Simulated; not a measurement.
Values are calculated unless marked as measured or tabulated.
Ne2+, 8 electrons, occupied as [He] 2s2 2p4. Code: a radial shooting solver on a logarithmic mesh with Libxc functionals. Model: non-relativistic Kohn-Sham, LDA (Slater exchange, Perdew-Wang correlation), spin-polarised, spherical densities, point nucleus; open shells are filled with parallel spins first.

Radial electron density D(r) = 4 pi r^2 rho(r):

| r (bohr) | D(r) (e/bohr) | spin D(r) |
|---|---|---|
| 0.005016 | 0.1773 | -0.0000414 |
| 0.005566 | 0.2159 | -0.0000500 |
| 0.006127 | 0.2586 | -0.0000594 |
| 0.006798 | 0.3142 | -0.0000712 |
| 0.007543 | 0.3811 | -0.0000850 |
| 0.00837 | 0.4616 | -0.000101 |
| 0.009213 | 0.5499 | -0.000117 |
| 0.01022 | 0.6635 | -0.000137 |
| 0.01134 | 0.7989 | -0.000158 |
| 0.01259 | 0.9595 | -0.000180 |
| 0.01385 | 1.134 | -0.000199 |
| 0.01537 | 1.354 | -0.000215 |
| 0.01706 | 1.612 | -0.000223 |
| 0.01893 | 1.912 | -0.000214 |
| 0.02083 | 2.230 | -0.000182 |
| 0.02312 | 2.624 | -0.000105 |
| 0.02565 | 3.072 | 0.0000392 |
| 0.02846 | 3.577 | 0.000288 |
| 0.03133 | 4.093 | 0.000655 |
| 0.03477 | 4.708 | 0.00127 |
| 0.03858 | 5.375 | 0.00222 |
| 0.0428 | 6.086 | 0.00365 |
| 0.04712 | 6.771 | 0.00557 |
| 0.05228 | 7.529 | 0.00858 |
| 0.05801 | 8.280 | 0.0129 |
| 0.06437 | 8.997 | 0.0191 |
| 0.07085 | 9.600 | 0.0271 |
| 0.07862 | 10.16 | 0.0390 |
| 0.08724 | 10.57 | 0.0555 |
| 0.0968 | 10.82 | 0.0779 |
| 0.1066 | 10.87 | 0.106 |
| 0.1182 | 10.71 | 0.145 |
| 0.1312 | 10.33 | 0.197 |
| 0.1456 | 9.746 | 0.264 |
| 0.1602 | 9.054 | 0.342 |
| 0.1778 | 8.197 | 0.446 |
| 0.1973 | 7.300 | 0.575 |
| 0.2189 | 6.452 | 0.728 |
| 0.241 | 5.786 | 0.892 |
| 0.2674 | 5.260 | 1.09 |
| 0.2967 | 4.987 | 1.31 |
| 0.3292 | 4.982 | 1.55 |
| 0.3624 | 5.192 | 1.76 |
| 0.4021 | 5.595 | 1.98 |
| 0.4461 | 6.091 | 2.16 |
| 0.495 | 6.569 | 2.30 |
| 0.5449 | 6.902 | 2.36 |
| 0.6046 | 7.061 | 2.36 |
| 0.6709 | 6.955 | 2.27 |
| 0.7444 | 6.570 | 2.10 |
| 0.8195 | 5.989 | 1.88 |
| 0.9093 | 5.174 | 1.60 |
| 1.009 | 4.250 | 1.30 |
| 1.119 | 3.308 | 1.00 |
| 1.232 | 2.494 | 0.750 |
| 1.367 | 1.731 | 0.517 |
| 1.517 | 1.124 | 0.333 |
| 1.684 | 0.6790 | 0.200 |
| 1.853 | 0.3978 | 0.116 |
| 2.056 | 0.2053 | 0.0592 |
| 2.282 | 0.09659 | 0.0274 |
| 2.532 | 0.04106 | 0.0114 |
| 2.787 | 0.01690 | 0.00453 |
| 3.092 | 0.005752 | 0.00147 |

D(r) has 2 maxima, at r = 0.104, 0.614 bohr, and minima at 0.314 bohr, inside which lie 2.22 electrons.

The calculation behind this took 0.08 s (wall time) on one thread (processor not recorded).
